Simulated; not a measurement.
Reactions of CH6AlBSi, SMILES `[CH3][Al]1[BH][SiH2]1`.

Calculated with an electronic-structure code (gas phase, PBE0-D4/def2-TZVP geometries, no zero-point term in ΔE). CCSD(T)/CBS adds triple-zeta CCSD(T) − MP2 to the extrapolated MP2 energy (def2 sets, frozen cores). This one scheme is used for every species, atoms too. Open shells (•) are unrestricted, without spin–orbit coupling. Spin–orbit coupling would lower the free atoms: a little for Al, B, C, Si. One conformer a species, not always the lowest. Close contacts that the SMILES don't draw, and that count in the energies: H···Al 1.92 Å in `[CH3][Al]1[BH][SiH2]1`; H···Al 1.90 Å in `[SiH3][Al]1[BH][SiH2]1`; H···Al 1.94 Å in `B[O][Al]1[BH][SiH2]1`.

```tsv
reaction	MP2/CBS(def2) (kcal/mol)
`[CH3][Al]1[BH][SiH2]1` + SiH₄ → `[SiH3][Al]1[BH][SiH2]1` + CH₄	-2.9
`[CH3][Al]1[BH][SiH2]1` → `[BH]1C[SiH2][AlH]1`	1.9
`[CH3][Al]1[BH][SiH2]1` → Al• + B• + C• + 6 H• + Si•	766.4
`[CH3][Al]1[BH][SiH2]1` + `BO` → `B[O][Al]1[BH][SiH2]1` + CH₄	-30.1
`[CH3][Al]1[BH][SiH2]1` + `N[SiH]([SiH3])Cl` → `[SiH3][Al]1[BH][SiH2]1` + `C[SiH](N)Cl`	-5.8
`[CH3][Al]1[BH][SiH2]1` + `BOC[SiH3]` → `B[O][Al]1[BH][SiH2]1` + `CC[SiH3]`	-43.4
`[CH3][Al]1[BH][SiH2]1` → `C[SiH]1[BH][AlH]1`	10.5
```

Problem. Give the CCSD(T)/CBS values in the same order. (Estimate.)

Solution. Computed: -4.3, 1.4, 760.6, -29.6, -6.0, -41.6, 10.3 kcal/mol.

Largest T1 diagnostic: 0.018, for Al•.

Wall-clock times of runs on species here (5 to 11 atoms): PBE0-D4/def2-TZVP relaxation (12 runs), 0.85 s to 3.7 min each on 2 threads, plus one NVIDIA H100 GPU for one of the runs; PBE0-D4/def2-TZVP vibrational analysis (12 runs), 1.7 s to 4 min each on 2 threads, plus one NVIDIA H100 GPU for one of the runs. They ran on various AMD EPYC and Arm Neoverse processors (where recorded). Some hosts and some GPUs were shared, and the program was a development build.
